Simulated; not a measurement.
Program: an electronic-structure code.

Input:

```yaml
crystal:
  periodic: [false, false, false]
  atoms:
    - { symbol: B, position_ang: [-0.9393, 1.5995, -1.4863] }
    - { symbol: Se, position_ang: [0.6148, 2.0745, -0.3688] }
    - { symbol: Al, position_ang: [1.0063, -0.2638, -0.0715] }
    - { symbol: C, position_ang: [0.2409, -1.2242, 1.4423] }
    - { symbol: H, position_ang: [-0.866, 1.4953, -2.6821] }
    - { symbol: H, position_ang: [-2.0459, 1.523, -0.9928] }
    - { symbol: H, position_ang: [2.0137, -1.0488, -1.0704] }
    - { symbol: H, position_ang: [-0.8965, -1.1392, 1.3371] }
    - { symbol: H, position_ang: [0.4865, -0.7662, 2.4508] }
    - { symbol: H, position_ang: [0.4687, -2.3013, 1.4445] }
basis:
  gaussian: { orbitals: def2-SVP }
hamiltonian:
  xc: b3lyp
  dispersion: d4
neb:
  order_check: false
  images: 5
  f_tol: 0.05
  max_iterations: 8
  initial_path: idpp
  final_atoms:
    - { symbol: H, position_ang: [0.58958, -0.85904, 2.42063] }
    - { symbol: H, position_ang: [-0.89181, -1.28585, 1.42422] }
    - { symbol: H, position_ang: [0.60706, -2.30615, 1.35698] }
    - { symbol: H, position_ang: [2.0137, -1.0488, -1.0704] }
    - { symbol: H, position_ang: [-2.0459, 1.523, -0.9928] }
    - { symbol: H, position_ang: [-0.866, 1.4953, -2.6821] }
    - { symbol: C, position_ang: [0.2409, -1.2242, 1.4423] }
    - { symbol: Al, position_ang: [1.0063, -0.2638, -0.0715] }
    - { symbol: Se, position_ang: [0.6148, 2.0745, -0.3688] }
    - { symbol: B, position_ang: [-0.9393, 1.5995, -1.4863] }
```

Command:

```bash
$ dft run input.yaml --threads 2 --pin off --max-ram 3072MiB --backend cpu --events-out ev --progress --plain --runs-dir out
```

Question: Does this input run?

Answer: The input was rejected before any iteration.

```
Error: 8 input errors — fix all and re-run
  1. invalid value for `neb.final_atoms`: atom 0 is H but atom 0 of crystal.atoms is B — the final endpoint must list the same atoms in the same order
  2. invalid value for `neb.final_atoms`: atom 1 is H but atom 1 of crystal.atoms is Se — the final endpoint must list the same atoms in the same order
  3. invalid value for `neb.final_atoms`: atom 2 is H but atom 2 of crystal.atoms is Al — the final endpoint must list the same atoms in the same order
  4. invalid value for `neb.final_atoms`: atom 3 is H but atom 3 of crystal.atoms is C — the final endpoint must list the same atoms in the same order
  5. invalid value for `neb.final_atoms`: atom 6 is C but atom 6 of crystal.atoms is H — the final endpoint must list the same atoms in the same order
  6. invalid value for `neb.final_atoms`: atom 7 is Al but atom 7 of crystal.atoms is H — the final endpoint must list the same atoms in the same order
  7. invalid value for `neb.final_atoms`: atom 8 is Se but atom 8 of crystal.atoms is H — the final endpoint must list the same atoms in the same order
  8. invalid value for `neb.final_atoms`: atom 9 is B but atom 9 of crystal.atoms is H — the final endpoint must list the same atoms in the same order
```

Timing: the B3LYP-D4/def2-SVP path search behind this (10 atoms in its input) lasted 0.04 s of wall time on 2 threads of Arm Neoverse N1. The host was shared, so the time is rough. The program was a development build.
